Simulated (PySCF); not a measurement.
C₃H₇O, charge -1, singlet, geometry from GFN2-xTB (a state made from the parent by changing its charge) (in this run its highest filled SCF level lies above zero, so its values depend strongly on the basis, on diffuse functions most of all); BLYP/6-31G run with PySCF.

The PySCF input:
```python
from pyscf import gto, scf, dft

mol = gto.M(
    atom='''
C    -1.127565   -0.862546   -0.007794
C    -0.074374    0.295099   -0.236545
C     1.339935   -0.412867   -0.222631
O    -0.186799    1.301155    0.577998
H    -0.989412   -1.287286    0.986281
H    -1.026489   -1.655066   -0.754212
H    -2.133172   -0.447923   -0.065371
H    -0.223500    0.578761   -1.355591
H     1.527671   -0.828570    0.767128
H     1.399438   -1.212963   -0.965429
H     2.111883    0.325699   -0.434973
''',
    basis='6-31g',
    charge=-1,
    spin=0,
    verbose=4,
)

mf = dft.RKS(mol)
mf.xc = 'blyp'
mf.kernel()
mf.analyze()
```

Write the output that PySCF gives for this input, abridged.


```
PySCF version 2.14.0

[INPUT] verbose = 4
[INPUT] num. atoms = 11
[INPUT] num. electrons = 34
[INPUT] charge = -1
[INPUT] spin (= nelec alpha-beta = 2S) = 0
[INPUT] symmetry False subgroup None
[INPUT] Mole.unit = angstrom
[INPUT] Symbol           X                Y                Z      unit          X                Y                Z       unit  Magmom
[INPUT]  1 C     -1.127565000000  -0.862546000000  -0.007794000000 AA   -2.130789037645  -1.629975709839  -0.014728525415 Bohr   0.0
[INPUT]  2 C     -0.074374000000   0.295099000000  -0.236545000000 AA   -0.140546490788   0.557656289633  -0.447005266135 Bohr   0.0
[INPUT]  3 C      1.339935000000  -0.412867000000  -0.222631000000 AA    2.532110174719  -0.780205555871  -0.420711616838 Bohr   0.0
[INPUT]  4 O     -0.186799000000   1.301155000000   0.577998000000 AA   -0.352998950343   2.458826595608   1.092257920546 Bohr   0.0
[INPUT]  5 H     -0.989412000000  -1.287286000000   0.986281000000 AA   -1.869717704358  -2.432617983987   1.863800971862 Bohr   0.0
[INPUT]  6 H     -1.026489000000  -1.655066000000  -0.754212000000 AA   -1.939783079879  -3.127621458079  -1.425254119860 Bohr   0.0
[INPUT]  7 H     -2.133172000000  -0.447923000000  -0.065371000000 AA   -4.031110856591  -0.846451794894  -0.123533286489 Bohr   0.0
[INPUT]  8 H     -0.223500000000   0.578761000000  -1.355591000000 AA   -0.422353788840   1.093699781579  -2.561695726925 Bohr   0.0
[INPUT]  9 H      1.527671000000  -0.828570000000   0.767128000000 AA    2.886879798440  -1.565770375031   1.449661822485 Bohr   0.0
[INPUT] 10 H      1.399438000000  -1.212963000000  -0.965429000000 AA    2.644554548309  -2.292167869231  -1.824396402713 Bohr   0.0
[INPUT] 11 H      2.111883000000   0.325699000000  -0.434973000000 AA    3.990880477125   0.615481909045  -0.821979841580 Bohr   0.0

nuclear repulsion = 125.542220145702
number of shells = 34
number of NR pGTOs = 116
number of NR cGTOs = 50
basis = 6-31g
ecp = {}

******** <class 'pyscf.dft.rks.RKS'> ********
method = RKS
initial guess = minao
damping factor = 0
level_shift factor = 0
DIIS = <class 'pyscf.scf.diis.CDIIS'>
diis_start_cycle = 1
diis_space = 8
diis_damp = 0
SCF conv_tol = 1e-09
SCF conv_tol_grad = None
SCF max_cycles = 50
direct_scf = True
direct_scf_tol = 1e-13
XC library pyscf.dft.libxc version 7.1.2
    S. Lehtola, C. Steigemann, M. J. T. Oliveira, and M. A. L. Marques,  SoftwareX 7, 1–5 (2018)
XC functionals = blyp
    A. D. Becke,  Phys. Rev. A 38, 3098 (1988)
    C. Lee, W. Yang, and R. G. Parr,  Phys. Rev. B 37, 785 (1988)
    B. Miehlich, A. Savin, H. Stoll, and H. Preuss,  Chem. Phys. Lett. 157, 200 (1989)
radial grids:
    Treutler-Ahlrichs [JCP 102, 346 (1995); DOI:10.1063/1.469408] (M4) radial grids

becke partition: Becke, JCP 88, 2547 (1988); DOI:10.1063/1.454033
pruning grids: <function nwchem_prune>
grids dens level: 3
symmetrized grids: False
atomic radii adjust function: <function treutler_atomic_radii_adjust>
small_rho_cutoff = 0
Set gradient conv threshold to 3.16228e-05
Initial guess from minao.
tot grids = 125096
init E= -193.641775420149
  HOMO = -0.299453586007898  LUMO = 0.0301703431294091  gap/eV = 8.96952
cycle= 1 E= -193.254687746819  delta_E= 0.387  |g|= 1.16  |ddm|=  2.9
  HOMO = 0.323544576321379  LUMO = 0.339155742863871  gap/eV = 0.42480
cycle= 2 E= -188.341960571873  delta_E= 4.91  |g|= 3.48  |ddm|= 29.9
  HOMO = 0.0588328606275599  LUMO = 0.289813214832484  gap/eV = 6.28530
cycle= 3 E= -193.438955705688  delta_E= -5.1  |g|= 0.665  |ddm|= 29.6
  HOMO = 0.0981734746567877  LUMO = 0.244193969120573  gap/eV = 3.97342
cycle= 4 E= -193.537087518034  delta_E= -0.0981  |g|= 0.371  |ddm|= 1.76
  HOMO = 0.117649427417444  LUMO = 0.254709273366375  gap/eV = 3.72959
cycle= 5 E= -193.570555749832  delta_E= -0.0335  |g|= 0.0533  |ddm|= 0.459
  HOMO = 0.110544492447689  LUMO = 0.257162799478817  gap/eV = 3.98969
cycle= 6 E= -193.571579281154  delta_E= -0.00102  |g|= 0.026  |ddm|= 0.223
  HOMO = 0.110442469518153  LUMO = 0.257892033832121  gap/eV = 4.01231
cycle= 7 E= -193.571735982584  delta_E= -0.000157  |g|= 0.00434  |ddm|= 0.0349
  HOMO = 0.109967156216312  LUMO = 0.257690620677441  gap/eV = 4.01976
cycle= 8 E= -193.571741303894  delta_E= -5.32e-06  |g|= 0.000807  |ddm|= 0.00849
  HOMO = 0.109970385624196  LUMO = 0.257685204843606  gap/eV = 4.01952
cycle= 9 E= -193.571741497638  delta_E= -1.94e-07  |g|= 0.000109  |ddm|= 0.00196
  HOMO = 0.109955397301428  LUMO = 0.257686854774118  gap/eV = 4.01998
cycle= 10 E= -193.571741500826  delta_E= -3.19e-09  |g|= 4.97e-05  |ddm|= 0.000531
  HOMO = 0.109954737703481  LUMO = 0.257687814308791  gap/eV = 4.02002
cycle= 11 E= -193.57174150188  delta_E= -1.05e-09  |g|= 3.59e-06  |ddm|= 0.000189
  HOMO = 0.109954724372486  LUMO = 0.257687987454361  gap/eV = 4.02003
cycle= 12 E= -193.571741501885  delta_E= -4.89e-12  |g|= 6.01e-07  |ddm|= 1.09e-05
  HOMO = 0.109954941605592  LUMO = 0.257688001304751  gap/eV = 4.02002
Extra cycle  E= -193.571741501885  delta_E= 3.98e-13  |g|= 1.47e-06  |ddm|= 5.87e-06
converged SCF energy = -193.571741501885
**** SCF Summaries ****
Total Energy =                        -193.571741501884503
Nuclear Repulsion Energy =             125.542220145701677
One-electron Energy =                 -518.609551631013119
Two-electron Energy =                  199.495589983426981
Two-electron Coulomb Energy =          227.180159242914044
DFT Exchange-Correlation Energy =      -27.684569259487070
HOMO-LUMO gap [eV] =                     4.020021315389533
**** MO energy ****
MO #1   energy= -18.432326489883   occ= 2
MO #2   energy= -9.72573786131677  occ= 2
MO #3   energy= -9.69370262419     occ= 2
MO #4   energy= -9.69367105948705  occ= 2
MO #5   energy= -0.603248715462659 occ= 2
MO #6   energy= -0.442794520985127 occ= 2
MO #7   energy= -0.403902878460402 occ= 2
MO #8   energy= -0.257134009923762 occ= 2
MO #9   energy= -0.18336628251202  occ= 2
MO #10  energy= -0.161462623146114 occ= 2
MO #11  energy= -0.150027115335979 occ= 2
MO #12  energy= -0.136115925207535 occ= 2
MO #13  energy= -0.0808601801720435 occ= 2
MO #14  energy= -0.0804809709804687 occ= 2
MO #15  energy= -0.0342972444428726 occ= 2
MO #16  energy= 0.10975384407915   occ= 2
MO #17  energy= 0.109954941605592  occ= 2
MO #18  energy= 0.257688001304751  occ= 0
MO #19  energy= 0.305016017255411  occ= 0
MO #20  energy= 0.310583514496891  occ= 0
MO #21  energy= 0.312314267895619  occ= 0
MO #22  energy= 0.338638938396416  occ= 0
MO #23  energy= 0.349793357897182  occ= 0
MO #24  energy= 0.356899967185175  occ= 0
MO #25  energy= 0.406145129156255  occ= 0
 ** Mulliken pop on meta-lowdin orthogonal AOs  **
 ** Mulliken pop  **
 ** Mulliken atomic charges  **
charge of    0C =     -0.34915
charge of    1C =      0.16868
charge of    2C =     -0.34913
charge of    3O =     -0.75059
charge of    4H =      0.06038
charge of    5H =      0.04533
charge of    6H =      0.06741
charge of    7H =     -0.06603
charge of    8H =      0.06038
charge of    9H =      0.04532
charge of   10H =      0.06740

WARN: System has nonzero charge -1; the dipole moment is origin-dependent.
Location of origin: [0. 0. 0.]

Dipole moment(X, Y, Z, Debye):  0.49940, -3.18083, -0.92141
```
